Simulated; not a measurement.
The multiplicity was assumed; other spin states weren't computed. def2 core potentials replace the inner electrons of Os. The geometry has D6h symmetry (within 0.05 Å) and had no frequency check at the DFT level, so a distortion to lower symmetry isn't ruled out.

Cartesian coordinates (Å):
```xyz
13

Os     0.0000     0.0000     0.0000
Si     2.3523    -0.0026     1.1986
Si     1.1781     2.0343     1.2033
Si    -1.1731     2.0343     1.2060
Si    -2.3503    -0.0010     1.2043
Si    -1.1749    -2.0372     1.1999
Si     1.1763    -2.0385     1.1973
Si     2.3502     0.0014    -1.2044
Si     1.1745     2.0375    -1.1998
Si    -1.1768     2.0386    -1.1971
Si    -2.3522     0.0022    -1.1988
Si    -1.1777    -2.0345    -1.2032
Si     1.1735    -2.0342    -1.2059
```
Charge 0, spin multiplicity 1.

Problem. Give the HOMO, HOMO–LUMO gap, charge on the central atom (Mulliken), dipole moment, total energy and LUMO at the level PBE0-D3(BJ)/def2-TZVP // r2SCAN-D4/def2-SVP.

Solution. 
```yaml
HOMO: -5.81 eV
HOMO–LUMO gap: 2.57 eV
charge on the central atom (Mulliken): 1.11 e
dipole_moment: 0.00 D
total_energy: -3563.5273 Ha
LUMO: -3.24 eV
```
